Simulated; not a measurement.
Problem. The mean radii <r> (bohr) of the occupied orbitals of an atom or ion are listed with their occupations. Method: Dirac Kohn-Sham, PBE, spin-unpolarised, spherical densities, finite nucleus; Fermi nuclear charge, rms radius of each element as measured or else 0.836 A^(1/3) + 0.57 fm; computed with a radial shooting solver on a logarithmic mesh with Libxc functionals.

orbital  occ.      <r>
1s1/2       2  0.01261
2s1/2       2  0.05203
2p1/2       2  0.04177
2p3/2       4  0.05270
3s1/2       2   0.1358
3p1/2       2   0.1271
3p3/2       4   0.1467
3d3/2       4   0.1260
3d5/2       6   0.1317
4s1/2       2   0.2937
4p1/2       2   0.2909
4p3/2       4   0.3287
4d3/2       4   0.3234
4d5/2       6   0.3344
4f5/2       6   0.3189
4f7/2       8   0.3242
5s1/2       2   0.6018
5p1/2       2   0.6215
5p3/2       4   0.7010
5d3/2       4   0.7711
5d5/2       6   0.7982
6s1/2       2    1.308
6p1/2       2    1.446
6p3/2       4    1.685
5f5/2       6    1.126
5f7/2       1    1.157
7s1/2       2    3.336
6d3/2       1    2.494

Name the element and its charge. Open shells, if any, fill j = l - 1/2 first.

Solution. Z = 97, berkelium, charge +1: Bk+ in [Rn] 5f7 6d1 7s2. The 1s radius gives Z: for a bare nucleus <r> = (2 gamma + 1)/(2Z) with gamma = sqrt(1 - (Z/c)^2), 0.01244 bohr for Z = 97, and screening makes it slightly larger (0.01261 here). The occupations add up to 96, and the charge is Z minus that.

Time and hardware: the run behind this took 0.3 s on one thread (processor not recorded).
